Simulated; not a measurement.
Values are calculated unless marked as measured or tabulated.
Species: U. Configuration: [Rn] 5f3 6d1 7s1 7d1 (not the ground configuration). Code: a radial shooting solver on a logarithmic mesh with Libxc functionals. Model: Dirac Kohn-Sham, exchange-only B88, spin-unpolarised, spherical densities, finite nucleus; open shells fill j = l - 1/2 first; Fermi nuclear charge, rms radius 5.8571 fm.

Radial electron density D(r) = 4 pi r^2 rho(r):

r (bohr)  D(r) (e/bohr)
0.001114          26.36
0.001596          41.26
0.002269          61.51
0.003253          87.59
0.004625          114.8
0.00663           136.6
0.009502          142.4
0.01351           132.1
0.01937           125.7
0.02754           147.7
0.03947           177.1
0.05612           161.4
0.08044           145.5
0.1153            172.7
0.1639            131.4
0.235             111.3
0.3341            115.8
0.4789            54.75
0.681             38.21
0.9761            22.47
1.399             11.41
1.989             5.736
2.851             1.781
4.054            0.5600
5.811            0.1416
8.263           0.07910
11.84           0.09684
16.98           0.04231
24.14          0.006009
34.6          0.0002013

D(r) has 5 maxima, at r = 0.00884, 0.0421, 0.117, 0.292, 10.8 bohr, and minima at 0.0180, 0.0743, 0.208, 7.69 bohr, inside which lie 2.07, 10.90, 30.14, 91.10 electrons.

Time and hardware: the calculation behind this took 0.37 s of wall time on one thread (processor not recorded).
